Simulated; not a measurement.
```yaml
crystal:
  periodic: [false, false, false]
  atoms:
    - {symbol: Rb, position_ang: [-1.572463, -1.565498, -4.777519]}
    - {symbol: Cl, position_ang: [-1.624589, -1.618752, -1.612044]}
    - {symbol: Rb, position_ang: [-1.632873, -1.629244, 1.599586]}
    - {symbol: Cl, position_ang: [-1.565349, -1.564172, 4.783041]}
    - {symbol: Cl, position_ang: [-1.567565, 1.568419, -4.781027]}
    - {symbol: Rb, position_ang: [-1.630883, 1.633877, -1.597441]}
    - {symbol: Cl, position_ang: [-1.617743, 1.623354, 1.614211]}
    - {symbol: Rb, position_ang: [-1.561688, 1.569781, 4.779615]}
    - {symbol: Cl, position_ang: [1.561486, -1.569168, -4.782716]}
    - {symbol: Rb, position_ang: [1.628042, -1.633962, -1.599279]}
    - {symbol: Cl, position_ang: [1.619789, -1.623108, 1.612221]}
    - {symbol: Rb, position_ang: [1.568590, -1.569224, 4.777634]}
    - {symbol: Rb, position_ang: [1.566386, 1.564809, -4.779720]}
    - {symbol: Cl, position_ang: [1.621702, 1.618663, -1.614379]}
    - {symbol: Rb, position_ang: [1.634906, 1.629527, 1.597123]}
    - {symbol: Cl, position_ang: [1.572262, 1.564719, 4.780685]}
basis:
  gaussian: {orbitals: def2-TZVP}
magnetization: {spin_polarized: true, initial_magnetization: 2}
hamiltonian: {xc: pbe0, dispersion: d4}
scf: {omitted_lower_state_checks: [starts]}
output: {orbitals: {seedname: orbitals}}
```

```sh
$ dft run in.yaml --threads 4 --pin off --events-out ev --progress --plain --max-ram 6963MiB
```

Task: Does this run fit into the memory that it is given?

Result: No. It has 560 basis functions, and the program plans for 14 GiB where 7 GiB are given.

The PBE0-D4/def2-TZVP single point behind this (16 atoms in its input) lasted 9.5 s of wall time on 4 threads of AMD EPYC 9R45. The host was shared with other jobs. The program was a development build.
